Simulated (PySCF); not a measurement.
Isomers of C5H15OPSi, mass 150.063 u with the commonest isotopes. Computed with PBE0/pcSseg-1 in PySCF (dipole) on a GFN2-xTB geometry, gas phase. One conformer each, none proved a minimum here; rigid rotors.

Question: Order these by rotational constant C, largest first.
A. `[CH3:1][CH2:2][P:3]([CH2:4][SiH3:5])[CH2:6][O:7][CH3:8]` with C1–C2–P3–C4 71°, C2–P3–C4–Si5 160°, C2–P3–C6–O7 -60°, P3–C6–O7–C8 179°
B. `[CH3:1][O:2][C@H:3]([CH3:4])[CH2:5][CH2:6][SiH2:7][PH2:8]` with C1–O2–C3–C4 -169°, O2–C3–C5–C6 53°, C3–C5–C6–Si7 -157°, C5–C6–Si7–P8 47°, C6–Si7–P8–H -97° and 171°
C. `[CH3:1][O:2][CH2:3][Si@@H:4]([PH2:5])[CH:6]([CH3:7])[CH3:8]` with C1–O2–C3–Si4 180°, O2–C3–Si4–P5 -57°, C3–Si4–P5–H 45° and -48°, C3–Si4–C6–C7 174°
D. `[CH3:1][P@@H:2](=[O:3])[CH2:4][Si:5]([CH3:6])([CH3:7])[CH3:8]` with C1–P2–C4–Si5 180°
E. `[CH3:1][CH2:2][O:3][CH2:4][Si@H:5]([PH2:6])[CH2:7][CH3:8]` with C1–C2–O3–C4 70°, C2–O3–C4–Si5 173°, O3–C4–Si5–P6 -6°, C4–Si5–P6–H -73° and -165°, C4–Si5–C7–C8 -68°
F. `[CH3:1][O:2][Si@H:3]([PH2:4])[C:5]([CH3:6])([CH3:7])[CH3:8]` with C1–O2–Si3–P4 -41°, O2–Si3–P4–H 176° and 84°

Answer: F (812.1 MHz), D (767.2 MHz), A (704.7 MHz), C (673.1 MHz), B (602.6 MHz), E (582.4 MHz).

Question: Order these by rotational constant B, largest first.
A. `[CH3:1][CH:2]([CH3:3])[P:4]([CH2:5][OH:6])[CH2:7][SiH3:8]` with C1–C2–P4–C5 168°, C2–P4–C5–O6 -167°, P4–C5–O6–H -62°, C2–P4–C7–Si8 153°
B. `[CH3:1][O:2][C@H:3]([CH3:4])[CH2:5][CH2:6][SiH2:7][PH2:8]` with C1–O2–C3–C4 -169°, O2–C3–C5–C6 53°, C3–C5–C6–Si7 -157°, C5–C6–Si7–P8 47°, C6–Si7–P8–H -97° and 171°
C. `[CH3:1][CH2:2][O:3][CH2:4][Si@H:5]([PH2:6])[CH2:7][CH3:8]` with C1–C2–O3–C4 70°, C2–O3–C4–Si5 173°, O3–C4–Si5–P6 -6°, C4–Si5–P6–H -73° and -165°, C4–Si5–C7–C8 -68°
D. `[CH3:1][CH2:2][P:3]([CH2:4][SiH3:5])[CH2:6][O:7][CH3:8]` with C1–C2–P3–C4 71°, C2–P3–C4–Si5 160°, C2–P3–C6–O7 -60°, P3–C6–O7–C8 179°
E. `[CH3:1][O:2][CH2:3][Si@@H:4]([PH2:5])[CH:6]([CH3:7])[CH3:8]` with C1–O2–C3–Si4 180°, O2–C3–Si4–P5 -57°, C3–Si4–P5–H 45° and -48°, C3–Si4–C6–C7 174°
F. `[CH3:1][CH2:2][C:3]([CH3:4])([CH3:5])[O:6][SiH2:7][PH2:8]` with C1–C2–C3–C4 59°, C2–C3–O6–Si7 180°, C3–O6–Si7–P8 -175°, O6–Si7–P8–H -87° and 180°
G. `[CH3:1][P@@H:2](=[O:3])[CH2:4][Si:5]([CH3:6])([CH3:7])[CH3:8]` with C1–P2–C4–Si5 180°

Answer: D (1089 MHz), E (999.3 MHz), A (856.2 MHz), G (815.7 MHz), F (797.3 MHz), C (775.7 MHz), B (744.0 MHz).

Question: Order these by dipole moment, largest first.
A. `[CH3:1][P@@H:2](=[O:3])[CH2:4][Si:5]([CH3:6])([CH3:7])[CH3:8]` with C1–P2–C4–Si5 180°
B. `[CH3:1][CH:2]([CH3:3])[P:4]([CH2:5][OH:6])[CH2:7][SiH3:8]` with C1–C2–P4–C5 168°, C2–P4–C5–O6 -167°, P4–C5–O6–H -62°, C2–P4–C7–Si8 153°
C. `[CH3:1][CH2:2][P:3]([CH2:4][SiH3:5])[CH2:6][O:7][CH3:8]` with C1–C2–P3–C4 71°, C2–P3–C4–Si5 160°, C2–P3–C6–O7 -60°, P3–C6–O7–C8 179°
D. `[CH3:1][O:2][C@H:3]([CH3:4])[CH2:5][CH2:6][SiH2:7][PH2:8]` with C1–O2–C3–C4 -169°, O2–C3–C5–C6 53°, C3–C5–C6–Si7 -157°, C5–C6–Si7–P8 47°, C6–Si7–P8–H -97° and 171°
E. `[CH3:1][O:2][Si@H:3]([PH2:4])[C:5]([CH3:6])([CH3:7])[CH3:8]` with C1–O2–Si3–P4 -41°, O2–Si3–P4–H 176° and 84°
F. `[CH3:1][CH2:2][O:3][CH2:4][Si@H:5]([PH2:6])[CH2:7][CH3:8]` with C1–C2–O3–C4 70°, C2–O3–C4–Si5 173°, O3–C4–Si5–P6 -6°, C4–Si5–P6–H -73° and -165°, C4–Si5–C7–C8 -68°
G. `[CH3:1][CH2:2][C:3]([CH3:4])([CH3:5])[O:6][SiH2:7][PH2:8]` with C1–C2–C3–C4 59°, C2–C3–O6–Si7 180°, C3–O6–Si7–P8 -175°, O6–Si7–P8–H -87° and 180°

Answer: A (3.59 D), F (2.50 D), B (2.11 D), G (1.97 D), C (1.74 D), D (1.36 D), E (0.89 D).

```tsv
SMILES	point group	Ia (u·Å²)	Ib (u·Å²)	Ic (u·Å²)	κ	μa (D)	μb (D)	μc (D)
C[P@@H](=O)C[Si](C)(C)C	C1	221.48	619.57	658.77	-0.94	0.45	3.55	0.29
CCOC[Si@H](P)CC	C1	284.20	651.52	867.69	-0.68	0.21	2.29	0.97
COC[Si@@H](P)C(C)C	C1	352.91	505.73	750.82	-0.14	1.78	1.49	0.65
CO[C@H](C)CC[SiH2]P	C1	248.32	679.31	838.62	-0.80	0.30	0.56	1.21
CC(C)P(CO)C[SiH3]	C1	220.85	590.24	754.40	-0.77	2.02	0.54	0.30
CCC(C)(C)O[SiH2]P	C1	243.65	633.84	746.29	-0.83	1.33	1.44	0.23
CCP(C[SiH3])COC	C1	373.47	464.00	717.19	0.19	0.23	1.65	0.50
CO[Si@H](P)C(C)(C)C	C1	299.23	462.67	622.29	-0.36	0.38	0.24	0.76
```

Run times: 8 timed runs behind this (PBE0/pcSseg-1 NMR shielding; inputs of 23 atoms) took 51 s to 2.7 min of wall time each (median 62 s), on one thread of Arm Neoverse V1 (where recorded). Some hosts were shared with other jobs.
